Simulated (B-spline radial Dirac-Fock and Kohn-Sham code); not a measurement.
## The N7-O45O45 Auger spectrum of Np⁺

System: neptunium as Np⁺ in the configuration [Rn] 5f4 6d1 7s1.

Input of the calculation (task.json; shells as n, l, electrons):

```json
{"items": [{
  "Z": 93,
  "q": 1,
  "cfg": [[1, 0, 2], [2, 0, 2], [2, 1, 6], [3, 0, 2], [3, 1, 6], [3, 2, 10], [4, 0, 2], [4, 1, 6], [4, 2, 10], [4, 3, 14], [5, 0, 2], [5, 1, 6], [5, 2, 10], [5, 3, 4], [6, 0, 2], [6, 1, 6], [6, 2, 1], [7, 0, 1]],
  "A": 237,
  "rrms": 5.7436,
  "do": ["binding", "quiet", "double"]
}]}
```

Launch: `python xray_run.py task.json out`

The computed values come from an atomic code on a B-spline grid: Dirac-Fock ΔSCF + Breit + QED. The two-hole levels come from diagonalising the Coulomb interaction among the jj configurations; intensities are independent-particle Coulomb rates. Kinetic energies are from the vacuum level. Electron correlation is not included. Open outer shells are spectators and are not coupled to the holes.

```
kinetic energy (eV)  J  leading jj holes (weight)  leading LS term (weight)
              144.0  0                O4O4 (0.96)                ¹S0 (0.60)
              149.5  2                O4O4 (0.98)                ³F2 (0.53)
              156.0  4                O4O5 (0.98)                ¹G4 (0.90)
              156.5  1                O4O5 (1.00)                ³P1 (1.00)
              157.5  2                O4O5 (0.98)                ³P2 (0.51)
              159.5  3                O4O5 (1.00)                ³F3 (1.00)
              162.0  0                O5O5 (0.96)                ³P0 (0.60)
              165.9  2                O5O5 (0.99)                ¹D2 (0.49)
              167.8  4                O5O5 (0.98)                ³F4 (0.90)
```

The intensity is shared as follows: 156.0 eV 45.9 %, 167.8 eV 17.0 %, 165.9 eV 11.0 %, 159.5 eV 5.8 %, 144.0 eV 5.7 %, 162.0 eV 5.2 %, 157.5 eV 4.9 %, 149.5 eV 2.7 %, 156.5 eV 1.8 %.

The strongest line, by its leading LS label ¹G4, lies at 156.0 eV. The mean weight of the leading component is 0.98 in jj and 0.73 in LS coupling, so jj labels describe these levels better.
